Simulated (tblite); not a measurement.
Run record: tight-binding relaxation, `C=C[Si@H](NC)C(=C)Br`.

Computed with GFN2-xTB geometry optimisation, gas phase (tblite 0.8.0). Start geometry: from a force field or distance geometry. The input is one job of a driver script: a line of settings, then coordinates in Å.

Command:
```bash
OMP_NUM_THREADS=1 python probes_run.py task.json out
```

Input:
```
{"job": {"kind": "relax", "xc": "GFN2-xTB", "basis": "xTB"}, "charge": 0, "multiplicity": 1}
C     -2.069300    -1.800100     0.089100
C     -1.586100    -1.028200    -0.902200
Si    -0.067600     0.019900    -0.817700
N      1.051200    -0.738400     0.202400
C      2.413500    -0.283000     0.426100
C     -0.473600     1.732300    -0.215500
C     -0.590800     2.072500     1.077700
Br    -0.697800     3.025300    -1.556500
H     -1.603200    -1.866100     1.069600
H     -2.986200    -2.380400    -0.060000
H     -2.090900    -0.994800    -1.852300
H      0.553900     0.039700    -2.155400
H      1.076300    -1.724600    -0.050300
H      2.442400     0.739500     0.810600
H      2.994400    -0.307000    -0.506200
H      2.909900    -0.923100     1.164000
H     -0.458300     1.343200     1.879600
H     -0.826500     3.079600     1.385300
```

Output:
```
step      E/eV     max force
  0    -665.63358    1.806
  1    -665.70659    1.261
  2    -665.74569    0.520
  3    -665.76906    0.443
  4    -665.79603    0.554
  5    -665.81593    0.555
  6    -665.82898    0.297
  7    -665.84077    0.301
  8    -665.85173    0.302
  9    -665.85984    0.229
... (101 lines left out)
111    -665.92171    0.028
112    -665.92195    0.030
113    -665.92222    0.023
114    -665.92241    0.042
115    -665.92247    0.026
116    -665.92255    0.027
117    -665.92260    0.021
118    -665.92264    0.014
119    -665.92266    0.012
120    -665.92268    0.009
```

«max force» is the largest atomic force in eV/Å.

Question: From which step on does the largest force stay under 0.1 eV/Å, and how much energy is left to gain from there?

Answer: From step 32 (0.091 eV/Å), 20.9 meV above the end.

In short: energy lowered by 6.7 kcal/mol over 120 steps; largest atomic force 0.009 eV/Å at the end.

Question: Where do the atoms end?

Answer: 0.358 Å rms from the input after alignment:
```
atom  x, y, z in Å
C1    -2.0201   -1.9353   -0.0993
C2    -1.6571   -0.9995   -0.9610
Si3   -0.0590   -0.0089   -0.8979
N4     1.0032   -0.7653    0.2207
C5     2.3234   -0.2681    0.5359
C6    -0.4485    1.7102   -0.1898
C7    -0.2727    2.1437    1.0446
Br8   -1.2521    2.8912   -1.4782
H9    -1.3919   -2.2175    0.7300
H10   -2.9602   -2.4610   -0.1756
H11   -2.3338   -0.7543   -1.7694
H12    0.4605    0.2115   -2.2597
H13    0.9739   -1.7726    0.2606
H14    2.3101    0.8185    0.5026
H15    3.0824   -0.6230   -0.1687
H16    2.6112   -0.5843    1.5406
H17    0.1664    1.4872    1.7767
H18   -0.5444    3.1339    1.3762
```

The run took 1.1 s wall on Arm Neoverse V1, one thread, shared host with 32 logical CPUs at a one-minute load of 25.
Labels such as C1 count atoms from 1, the log's own numbers from 0.
